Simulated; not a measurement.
Input (CCSD(T)/aug-cc-pVTZ):

Input:
```yaml
crystal:
  periodic: [false, false, false]
  atoms:
    - {symbol: C, position_ang: [-0.74598462, 0.07954784, 0.23255547]}
    - {symbol: F, position_ang: [0.73298763, -0.10811036, -0.07052530]}
    - {symbol: H, position_ang: [-0.92133566, 1.08748682, -0.22113066]}
    - {symbol: H, position_ang: [-1.19964527, -0.59178060, -0.53947446]}
basis:
  gaussian:
    orbitals: aug-cc-pVTZ
total_charge: -1
magnetization: {spin_polarized: false}
correlation: {method: ccsd_t, electrons: outside_noble_gas}
```

Output:

```
Functional definition: HF
integrals: 0.28 GiB planned
815 factors; integrals over basis functions are off by at most 1.1e-3 eV
mean field: 0.30 GiB planned
mean field evaluation 1: about -3764.5865 eV, gradient 3.1e1 eV
mean field evaluation 2: about -3764.5865 eV, gradient 3.1e1 eV
mean field evaluation 4: about -3766.4522 eV, gradient 2.4e0 eV
mean field evaluation 8: about -3766.5008 eV, gradient 1.6e-1 eV
mean field evaluation 16: about -3766.4893 eV, gradient 9.0e-1 eV
mean field -3766.50144177 eV, -138.4163749587 hartree, gradient 4.1e-6 eV, S^2 0.000000; 0 other end points of the search recorded, 0 dependent functions left out
2 core orbitals not correlated
reference -3766.50144177 eV, -138.4163749587 hartree; 7, 7 occupied and 129, 129 virtual orbitals, 815 factors
second order -12.48823122 eV of doubles, -0.00000000 eV of singles
coupled cluster: 0.57 GiB planned
cycle   1  -12.41465186 eV  change    7.4e-2 eV  update   8.6e-2
cycle   2  -12.71190779 eV  change   -3.0e-1 eV  update   2.9e-2
cycle   3  -12.79918716 eV  change   -8.7e-2 eV  update   1.5e-2
cycle   4  -12.78993437 eV  change    9.3e-3 eV  update   4.1e-3
cycle   5  -12.78688560 eV  change    3.0e-3 eV  update   2.3e-3
cycle   6  -12.78799393 eV  change   -1.1e-3 eV  update   9.8e-4
cycle   7  -12.78791985 eV  change    7.4e-5 eV  update   4.9e-4
cycle   8  -12.78765952 eV  change    2.6e-4 eV  update   2.0e-4
cycle   9  -12.78765051 eV  change    9.0e-6 eV  update   8.1e-5
cycle  10  -12.78773041 eV  change   -8.0e-5 eV  update   4.2e-5
cycle  11  -12.78767878 eV  change    5.2e-5 eV  update   2.4e-5
cycle  12  -12.78767740 eV  change    1.4e-6 eV  update   1.5e-5
perturbative correction -0.48966427 eV, -0.0179948298 hartree
Total energy: -3779.77878343 eV, -138.9043082651 hartree
```

It need not be the lowest isomer of its formula. Whether it binds its extra electron was not tested at this geometry.
